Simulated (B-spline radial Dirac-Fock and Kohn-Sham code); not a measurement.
# How the binding energies of U⁸⁸⁺ add up

System: the U⁸⁸⁺ ion in the configuration [He] 2s2; nuclear rms radius 5.8571 fm (A = 238).

Calculated with an atomic code on a B-spline grid, using ΔSCF Dirac-Fock with Breit, self-energy and vacuum polarisation, finite nucleus, configuration average. Correlation and solid-state effects are left out. Energies are counted from the vacuum level.

All terms are in eV, carry their sign (relaxation lowers the binding energy) and add up to the binding energy; ⟨r⟩ is the mean radius of the orbital in the initial state.

```tsv
subshell	−ε (Koopmans)	relaxation	Breit	self-energy	vacuum polarisation	binding energy	⟨r⟩ (bohr)
1s	128911.3	-7.24	-362.47	-346.05	86.17	128281.7	0.014
2s	32463.5	-0.44	-42.55	-61.44	14.64	32373.7	0.055
```

For the deepest level, K (1s), the Breit terms make up -0.283 % of the binding energy, QED -0.203 % and orbital relaxation -0.006 %.

Going to the tabulated ground configuration of the next ion removes an electron from L1 (2s), computed at 32373.7 eV. NIST lists 32400 ± 300 eV as the ionisation energy of this species (theoretical), +26.28 eV from the computed value, within the stated uncertainty.
